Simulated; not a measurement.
`[OH][InH][F]` + `CC(N)O` → `[OH][In]([OH])[F]` + `CCN`  (formal exchange of groups at the In–H bond)

Computed with an electronic-structure code on PBE0-D4/def2-TZVP structures; ΔE is electronic, products minus reactants. CCSD(T)/CBS adds triple-zeta CCSD(T) − MP2 to the extrapolated MP2 energy (def2 sets, frozen cores). Functionals use def2-TZVPP. B3LYP here is the variant with VWN-RPA as its local correlation; programs differ in this. def2 core potentials past Kr. For In outer-core shells are correlated without core-valence functions, which leaves a few kJ/mol of doubt a bond. One conformer a species, not always the lowest.

Problem. Is it downhill or uphill in electronic energy at CCSD(T)/CBS, and by how much? (An estimate is asked.)

Solution. Computed: Downhill: ΔE = -62.5 kJ/mol.

Problem. What do these levels give: B3LYP-D4, r2SCAN, PBE0, MP2/def2-TZVPP, SCS-MP2/def2-TZVPP, CCSD/def2-TZVPP? (Estimate.)

Solution. The program gave: B3LYP-D4 -54.5, r2SCAN -53.1, PBE0 -50.5, MP2/def2-TZVPP -64.6, SCS-MP2/def2-TZVPP -64.1, CCSD/def2-TZVPP -56.1 kJ/mol.

Largest T1 diagnostic among the species: 0.017.

In def2-TZVPP, CCSD(T) changes the Hartree–Fock value by −5.2 kJ/mol (the triples alone add −1.4 kJ/mol) and MP2 changes it by −12.3 kJ/mol. From PBE to PBE0 (25 % exact exchange), in def2-TZVPP and without D4, ΔE moves by +4.0 kJ/mol.

Wall-clock times of runs on species here (5 to 11 atoms): PBE0-D4/def2-TZVPP single point (4 runs), 1.2 to 3 s each; PBE0-D4/def2-TZVP vibrational analysis (3 runs), 47 s to 2.1 min each. They ran on 2 threads of AMD EPYC 7R13 or Arm Neoverse V2 (where recorded). Some hosts were shared, and the program was a development build.
